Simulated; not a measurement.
CH$_{5}$BrOSi, singlet, geometry from GFN2-xTB, with bond 7-4 at 2.4 times its length.

The input:
Input:
```yaml
crystal:
  periodic: [false, false, false]
  atoms:
    - {symbol: Si, position_ang: [0.42383800, -0.16178384, 1.07892321]}
    - {symbol: Br, position_ang: [0.64606370, 0.21487099, -1.09128836]}
    - {symbol: O, position_ang: [-1.08734728, -0.61952024, 1.37701087]}
    - {symbol: C, position_ang: [-2.31378265, -0.05306807, 1.02413197]}
    - {symbol: H, position_ang: [1.16486580, -1.34875523, 1.43180951]}
    - {symbol: H, position_ang: [0.79769034, 1.10256778, 1.69368406]}
    - {symbol: H, position_ang: [-2.74974176, 2.13183071, 2.40592688]}
    - {symbol: H, position_ang: [-3.09389354, -0.78142171, 1.24555787]}
    - {symbol: H, position_ang: [-2.33771751, 0.18936199, -0.04164272]}
basis:
  gaussian:
    orbitals: STO-3G
magnetization: {spin_polarized: false}
correlation: {method: sc_nevpt2, electrons: all, active_space: {window: {electrons: 4, orbitals: 3}}}
```

Task: What is the computed total energy (SC-NEVPT2/STO-3G, CASSCF(4,3) run with an electronic-structure code)?

Result: -2944.445603 Ha

Task: Give the number of basis functions at the level SC-NEVPT2/STO-3G, CASSCF(4,3).

Result: 42
